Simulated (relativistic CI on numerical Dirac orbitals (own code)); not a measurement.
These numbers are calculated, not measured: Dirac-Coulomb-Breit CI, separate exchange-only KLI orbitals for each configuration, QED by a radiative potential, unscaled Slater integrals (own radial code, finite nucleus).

Configurations in the expansion (outside the closed core [Ne]): 3s²3p⁶3d¹⁰, 3s²3p⁶3d⁹4s, 3s²3p⁶3d⁹4p, 3s²3p⁶3d⁹4d, 3s²3p⁵3d¹⁰4s, 3s²3p⁶3d⁹4f, 3s²3p⁶3d⁸4s², 3s²3p⁵3d¹⁰4p, 3s²3p⁶3d⁸4s4p, 3s²3p⁵3d¹⁰4d, 3s²3p⁶3d⁸4s4d, 3s²3p⁶3d⁹5s, 3s²3p⁶3d⁸4p², 3s²3p⁵3d⁹4s², 3s²3p⁵3d¹⁰4f, 3s²3p⁶3d⁹5p, 3s3p⁶3d¹⁰4s, 3s²3p⁶3d⁸4p4d, 3s²3p⁶3d⁹5d, 3s²3p⁵3d⁹4s4p, 3s²3p⁶3d⁹5f, 3s²3p⁶3d⁹5g, 3s²3p⁶3d⁸4d², 3s3p⁶3d¹⁰4p, 3s²3p⁵3d⁹4s4d, 3s²3p⁵3d⁹4p², 3s²3p⁴3d¹⁰4s², 3s²3p⁶3d⁹6s, 3s3p⁶3d⁹4s², 3s²3p⁵3d¹⁰5s, 3s²3p⁵3d⁹4p4d, 3s²3p⁶3d⁹6p, 3s3p⁶3d¹⁰4d, 3s²3p⁶3d⁹6d, 3s²3p⁴3d¹⁰4s4p, 3s²3p⁵3d¹⁰5p. Levels of other configurations are missing.

At this charge energies of transitions that change n are usually good to better than 1 %, and those within a shell (Δn = 0) to a few per cent.

Outline of the computed level scheme of Db LXXVIII. Lowest level of each configuration: 3s²3p⁶3d¹⁰ ¹S0 at 0.00 eV; 3s²3p⁶3d⁹4s ³D3 at 3536.11 eV; 3s²3p⁶3d⁹4p ³P°2 at 3720.67 eV; 3s²3p⁵3d¹⁰4s ³P°2 at 4515.01 eV; 3s²3p⁶3d⁹4d ³P1 at 4638.73 eV; 3s²3p⁵3d¹⁰4p ³D2 at 4705.00 eV; 3s²3p⁶3d⁹4f ³P°0 at 5028.89 eV.

Some strong electric-dipole decays among the lowest 45 levels: 3s²3p⁵3d¹⁰4s ¹P°1 → 3s²3p⁶3d¹⁰ ¹S0 (1.2e+14 s⁻¹); 3s²3p⁶3d⁹4p ¹P°1 → 3s²3p⁶3d¹⁰ ¹S0 (9.8e+13 s⁻¹); 3s²3p⁶3d⁹4p ³D°1 → 3s²3p⁶3d¹⁰ ¹S0 (5.8e+13 s⁻¹); 3s²3p⁵3d¹⁰4p ³P1 → 3s²3p⁶3d⁹4p ³P°2 (1.7e+13 s⁻¹); 3s²3p⁶3d⁹4d ³G3 → 3s²3p⁶3d⁹4p ³F°2 (1.5e+13 s⁻¹); 3s²3p⁶3d⁹4d ³G4 → 3s²3p⁶3d⁹4p ³F°3 (1.5e+13 s⁻¹); 3s²3p⁶3d⁹4p ³F°3 → 3s²3p⁶3d⁹4s ³D2 (1.3e+13 s⁻¹); 3s²3p⁶3d⁹4p ³F°4 → 3s²3p⁶3d⁹4s ³D3 (1.3e+13 s⁻¹).

LS names give the leading component of a level, which can be under half, so a name can repeat, a term be missing and a line seem to break the LS rules.

Run time: the calculation behind this took 3.5 s on one thread (processor not recorded).
